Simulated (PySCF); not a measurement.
Predicted spectroscopic data

Isolated molecule, one averaged value for each set of equivalent atoms, one computed conformer, non-relativistic Hamiltonian. NMR shieldings at PBE0/pcSseg-1/GIAO; B3LYP/pcJ-1 coupling constants (spin–dipole term left out of most H,H and C,H couplings); PBE0-D3(BJ)/def2-SVP geometry; PySCF 2.14.

Shifts are taken against calculated references (same method and geometry level): $^{1}$H (σref 31.27) and $^{13}$C (σref 184.41) vs TMS. Multiplet labels drop J under 1 Hz and among equivalent protons, and merge close values. Unscaled 3J(H,H) run several per cent high. Shifts are as computed. Against solution values, carbons near 30 ppm lie about +2 ppm off and those near 130 ppm about +5 ppm. Of 1211 compounds with measured shifts, 218 miss one by over three times the rms of a fit or turn the order of signals round; such compounds aren't used in these exercises.

**1.** `InChI=1S/C7H8/c1-4-6-7(3)5-2/h2,4H,1,3,6H2`. $^{1}$H NMR (500 MHz, computed): δ 6.41 (ddt, J = 18.1, 11.3, 8.5 Hz, 1H), 5.76 (dq, J = 2.2, 1.1 Hz, 1H), 5.72 (q, J = 1.8 Hz, 1H), 5.32 (dq, J = 18.1, 2.0 Hz, 1H), 5.27 (dq, J = 11.3, 1.9 Hz, 1H), 3.11 (d, J = 1.0 Hz, 1H), 2.80 (d of quint, J = 8.5, 1.6 Hz, 2H). $^{13}$C{$^{1}$H} NMR (computed): δ 145.1, 137.7, 133.0, 122.3, 88.2, 86.3, 48.1.

**2.** Quadricyclane, C₇H₈. $^{1}$H NMR (500 MHz, computed): δ 1.97 (t, J = 1.6 Hz, 2H), 1.37 (m, 4H), 1.10 (m, 2H). $^{13}$C{$^{1}$H} NMR (computed): δ 34.8 (CH2), 24.6 (CH), 16.2 (CH).

Wall time of the runs with 15 atoms in the input: PBE0/pcSseg-1 NMR shielding (2 runs), 15 to 28 s each; B3LYP/pcJ-1 indirect spin-spin coupling (2 runs), 49 to 79 s each. They ran on one thread of Arm Neoverse V1 (where recorded). The times give a sense of scale, and aren't a controlled comparison. Some hosts were shared with other jobs, which can slow a run.
